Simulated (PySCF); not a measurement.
C6H7N, charge +1, doublet (typed; the unrestricted solution is spin-contaminated), at a GFN2-xTB geometry (a state made from the parent by changing its charge; the spin is typed, not shown lowest). Base run: HF/STO-3G (PySCF).

Input for PySCF:
```python
from pyscf import gto, scf

mol = gto.M(
    atom='''
N     2.244114   -0.288952    0.146351
C     0.932114   -0.120019    0.060788
C     0.325227    1.087390    0.524676
C    -1.030799    1.250598    0.431162
C    -1.828711    0.235465   -0.119260
C    -1.249121   -0.957035   -0.579848
C     0.104680   -1.142745   -0.496639
H     2.683928   -1.140505   -0.179370
H     2.839177    0.429350    0.539562
H     0.950896    1.859974    0.945840
H    -1.492489    2.161226    0.780538
H    -2.897328    0.373060   -0.188951
H    -1.877048   -1.727364   -1.000284
H     0.563729   -2.054997   -0.847063
''',
    basis='sto-3g',
    charge=1,
    spin=1,
    verbose=4,
)

mf = scf.UHF(mol)
mf.kernel()
mo_i, mo_e, stable_i, stable_e = mf.stability(internal=True, external=True, return_status=True, nroots=6, tol=1e-6)
print('internally stable:', stable_i, ' externally stable:', stable_e)
if not stable_i:
    umf = mf.copy()
    umf.scf_summary = {}
    umf.kernel(umf.make_rdm1(mo_i, mf.mo_occ))
```

The bond that is stretched is that between atoms 8 and 1. A test that says stable can miss a lower solution.

Variants of this job, named by their change:

```json
[
 {"change": "base", "ΔE vs base (mEh)": "0.000", "<S^2>": "1.398", "E after following the instability (Eh)": "-", "<S^2> there": "-", "stability test says": "stable"},
 {"change": "bond × 1.25", "ΔE vs base (mEh)": "35.380", "<S^2>": "1.461", "E after following the instability (Eh)": "-", "<S^2> there": "-", "stability test says": "stable"},
 {"change": "bond × 1.5", "ΔE vs base (mEh)": "105.9", "<S^2>": "1.646", "E after following the instability (Eh)": "-", "<S^2> there": "-", "stability test says": "stable"},
 {"change": "bond × 1.8", "ΔE vs base (mEh)": "200.1", "<S^2>": "1.542", "E after following the instability (Eh)": "-281.86795", "<S^2> there": "1.95", "stability test says": "internal instability"},
 {"change": "bond × 2.2", "ΔE vs base (mEh)": "287.7", "<S^2>": "1.578", "E after following the instability (Eh)": "-281.86998", "<S^2> there": "2.41", "stability test says": "internal instability"},
 {"change": "bond × 3.0", "ΔE vs base (mEh)": "225.5", "<S^2>": "0.750", "E after following the instability (Eh)": "-281.84301", "<S^2> there": "1.42", "stability test says": "internal instability"}
]
```

On stretching, the SCF can end on different states; <S^2> shows the spin contamination of each.
